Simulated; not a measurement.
Exchange energies: the exact (Fock) value of the Kohn-Sham orbitals and density-functional approximations, in hartree. Species: Hs2+ [Rn] 5f14 6d5 7s1; In34+ [Ne] 3s2 3p3; Rb4+ [Ar] 3d10 4s2 4p3. Calculated with a radial shooting solver on a logarithmic mesh with Libxc functionals: non-relativistic Kohn-Sham, LDA (Slater exchange, Perdew-Wang correlation), spin-polarised, spherical densities, point nucleus. Every spin shell is full or empty, so the densities are truly spherical. Functionals are evaluated on that one density, not self-consistently.

functional      Hs2+     In34+      Rb4+
exact       -560.888  -94.1348  -96.4189
LDA          -542.26   -87.540   -91.116
B88          -561.11   -94.220   -96.498
PBE          -558.99   -93.689   -96.034
PBEsol       -551.93   -91.238   -94.012
RPBE         -559.50   -94.124   -96.286
PW91         -561.02   -94.091   -96.449
OPTX         -573.42   -94.584   -97.329
WC           -557.77   -92.903   -95.500
SOGGA        -551.90   -91.200   -93.995
B86b         -560.68   -94.231   -96.491
EV93         -557.58   -94.858   -96.435
TPSS         -558.06   -94.234   -96.317
revTPSS      -555.91   -93.500   -95.643
MS2          -557.00   -94.015   -96.002
Tao-Mo       -556.22   -93.761   -95.772

Timing: 3 timed runs behind this took 0.15 to 0.45 s of wall time each, on one thread (processor not recorded).
